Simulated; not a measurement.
Mulliken charges of C3H5BrO, SMILES `C=C(Br)CO` from PBE/def2-TZVPP (PBE0-D4/def2-TZVP geometry).

| atom | x (Å) | y (Å) | z (Å) | charge (e) |
| --- | --- | --- | --- | --- |
| C1 | -0.990 | 0.545 | 1.188 | -0.212 |
| C2 | 0.082 | 0.252 | 0.475 | 0.012 |
| Br3 | 1.757 | 1.061 | 0.878 | -0.098 |
| C4 | 0.151 | -0.707 | -0.671 | 0.047 |
| O5 | 0.591 | -0.122 | -1.869 | -0.302 |
| H6 | -0.967 | 1.228 | 2.026 | 0.112 |
| H7 | -1.937 | 0.084 | 0.931 | 0.093 |
| H8 | -0.856 | -1.087 | -0.857 | 0.077 |
| H9 | 0.787 | -1.557 | -0.385 | 0.085 |
| H10 | 1.465 | 0.252 | -1.714 | 0.186 |

Problem. By hand: the dipole of these point charges (1 e Å = 4.8032 D).

Solution. Σ q r = (-0.148, -0.237, 0.097) e Å, of length 0.296 e Å = 1.42 D.

Problem. How does the dipole of the full density compare? (Best estimate.)

Solution. The program gave: (-0.103, -0.117, 0.202) e Å, 1.23 D; the point charges give 1.15 times that, at 34° from its direction.

Point charges leave out the atoms' own dipoles, such as those of lone pairs, and Mulliken's split depends on the basis, so the two needn't agree.

Wall times of runs on this molecule (10 atoms): PBE0-D4/def2-TZVPP single point, 3.3 s; PBE0-D4/def2-TZVP relaxation, 36 s; PBE0-D4/def2-TZVP vibrational analysis, 2.7 min. They ran on 4 threads of Arm Neoverse V2. The hosts were shared, so the times are rough. The program was a development build.
